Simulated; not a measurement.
Results of a calculation; reference values are marked as such.
Ta I, 73 electrons, occupied as [Xe] 4f14 5d1 6s2 5f2 (not the ground configuration).

Code: a radial shooting solver on a logarithmic mesh with Libxc functionals. Model: Dirac Kohn-Sham, PBE, spin-unpolarised, spherical densities, point nucleus; open shells fill j = l - 1/2 first.

Energy parts (eV):
part                       energy
total                  -425183.24
kinetic                 477424.76
electron-nucleus      -1059527.72
Hartree                 165540.01
exchange-correlation     -8620.29

Orbitals (lengths in bohr, moments of r in powers of bohr):
orbital  occ.  eigenvalue (eV)       <r^4>      <r^2>
1s1/2       2        -67294.73   6.202e-07  0.0004785
2s1/2       2        -11566.80  0.00009334   0.007315
2p1/2       2        -11053.71  0.00005640   0.005233
2p3/2       4        -9783.395  0.00008124   0.006436
3s1/2       2        -2661.325    0.003462    0.04785
3p1/2       2        -2433.598    0.003065    0.04397
3p3/2       4        -2160.109    0.004017    0.05060
3d3/2       4        -1776.213    0.002742    0.03932
3d5/2       6        -1716.650    0.002978    0.04114
4s1/2       2        -554.7321     0.08221     0.2378
4p1/2       2        -460.8954     0.09037     0.2458
4p3/2       4        -397.9417      0.1188     0.2818
4d3/2       4        -243.9187      0.1555     0.3097
4d5/2       6        -232.3575      0.1697     0.3234
4f5/2       6         -40.9989      0.6219     0.5048
4f7/2       8         -39.0128      0.6722     0.5227
5s1/2       2         -87.9329       2.665      1.346
5p1/2       2         -60.5239       4.133      1.646
5p3/2       4         -51.5177       5.687      1.928
5d3/2       1         -16.4456       27.43      3.962
5d5/2       0         -15.6342       30.64      4.188
5f5/2       2          -0.5845       22450      117.5
5f7/2       0          -0.5835       22540      117.8
6s1/2       2         -14.5914       111.4      8.713
6p1/2       0          -8.9935       236.6      12.49
6p3/2       0          -7.9000       316.2      14.42
7s1/2       0          -3.1653        4009      52.92

The highest occupied level is 5f5/2 at -0.584 eV. The configuration is held as typed, so some empty levels lie below it. Summed over all electrons, <r^2> = 283.5 bohr^2, which gives a Langevin (diamagnetic) susceptibility term of -225 x 10^-6 cm^3/mol.

The run behind this took 0.21 s of wall time on one thread (processor not recorded).
